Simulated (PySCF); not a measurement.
Br₂Cl₂Si. Atoms are numbered in the order given.

```xyz
5

Cl     0.0000    -1.6605     1.5922
Si     0.0000     0.0000     0.4059
Cl     0.0000     1.6605     1.5922
Br     1.7978     0.0000    -0.8545
Br    -1.7978     0.0000    -0.8545
```

The structure is a stationary point at PBE0-D3(BJ)/def2-SVP.

Calculation: PBE0/def2-TZVP (PySCF).

ESP charges are fitted to the potential on shells at 1.4 to 2.0 van der Waals radii. Atomic charges (e):

```tsv
atom	Mulliken	IAO	meta-Löwdin	Löwdin	ESP fit
Cl1	-0.16	-0.27	-0.24	0.29	0.05
Si2	0.59	0.94	0.89	-1.08	-0.22
Cl3	-0.16	-0.27	-0.24	0.29	0.05
Br4	-0.13	-0.20	-0.20	0.25	0.06
Br5	-0.13	-0.20	-0.20	0.25	0.06
```

Question: Give the Mayer and Wiberg (Löwdin basis) orders of the bonds. (An estimate is asked for; the answer gives what the named calculation found.)

Answer: 
```json
[
 {"bond": "Cl1–Si2", "Mayer": "1.23", "Wiberg": "1.88"},
 {"bond": "Si2–Cl3", "Mayer": "1.23", "Wiberg": "1.88"},
 {"bond": "Si2–Br4", "Mayer": "1.22", "Wiberg": "1.83"},
 {"bond": "Si2–Br5", "Mayer": "1.22", "Wiberg": "1.83"}
]
```
